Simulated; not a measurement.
All-electron atom: Rg I in [Hg] 5f14 6p5.75 6d10 7s1.25 (fractional occupations, a model configuration). Method: Dirac Kohn-Sham, PBEsol, spin-unpolarised, spherical densities, finite nucleus; open shells fill j = l - 1/2 first; Fermi nuclear charge, rms radius 6.05 fm (estimated from 0.836 A^(1/3) + 0.57 fm); computed with a radial shooting solver on a logarithmic mesh with Libxc functionals. Some entries of the table are withheld. Estimate them.

| orbital | occ. | eigenvalue (eV) | r(max) (bohr) | <r^2> (bohr^2) |
|---|---|---|---|---|
| 1s1/2 | 2 | -186656.3 | 0.005414 | 0.0001457 |
| 2s1/2 | 2 | -37744.72 | 0.03527 | 0.002071 |
| 2p1/2 | 2 | -36787.31 | 0.02312 | 0.001336 |
| 2p3/2 | 4 | -26493.84 | 0.03495 | 0.002484 |
| 3s1/2 | 2 | -10077.43 | 0.1014 | 0.01367 |
| 3p1/2 | 2 | (1) | 0.09225 | 0.01193 |
| 3p3/2 | 4 | (2) | 0.1152 | 0.01790 |
| 3d3/2 | 4 | -6368.061 | 0.08712 | 0.01311 |
| 3d5/2 | 6 | -5938.668 | 0.09276 | 0.01463 |
| 4s1/2 | 2 | -2855.165 | 0.2247 | 0.06157 |
| 4p1/2 | 2 | -2622.380 | 0.2188 | 0.05971 |
| 4p3/2 | 4 | -1918.176 | 0.2609 | 0.08388 |
| 4d3/2 | 4 | -1553.569 | 0.2469 | 0.07974 |
| 4d5/2 | 6 | -1438.654 | 0.2578 | 0.08665 |
| 4f5/2 | 6 | -959.6988 | 0.2110 | 0.07448 |
| 4f7/2 | 8 | -926.0316 | 0.2156 | 0.07752 |
| 5s1/2 | 2 | -727.8344 | 0.4482 | 0.2392 |
| 5p1/2 | 2 | -624.1453 | 0.4524 | 0.2483 |
| 5p3/2 | 4 | -424.0268 | 0.5320 | 0.3461 |
| 5d3/2 | 4 | -272.4524 | 0.5508 | 0.3930 |
| 5d5/2 | 6 | -243.9660 | 0.5735 | 0.4281 |
| 6s1/2 | 2 | -125.6751 | 0.8941 | 1.014 |
| 6p1/2 | 2 | -88.9998 | (3) | 1.169 |
| 5f5/2 | 6 | -66.3898 | 0.6212 | 0.6095 |
| 5f7/2 | 8 | -60.5572 | 0.6340 | 0.6404 |
| 6p3/2 | 3.75 | -48.8413 | (4) | 1.793 |
| 6d3/2 | 4 | (5) | 1.391 | 3.570 |
| 7s1/2 | 1.25 | -8.6125 | 2.150 | 7.407 |
| 6d5/2 | 6 | (6) | 1.486 | 4.375 |

Answer. 
(1) 3p1/2 eigenvalue (eV): -9602.846
(2) 3p3/2 eigenvalue (eV): -7120.569
(3) 6p1/2 r(max) (bohr): 0.9404
(4) 6p3/2 r(max) (bohr): 1.138
(5) 6d3/2 eigenvalue (eV): -8.6348
(6) 6d5/2 eigenvalue (eV): -5.8412

The calculation behind this needed 0.3 s (wall time) on one thread of Intel Xeon Platinum 8259CL. The host was shared with other jobs, which can slow a run.
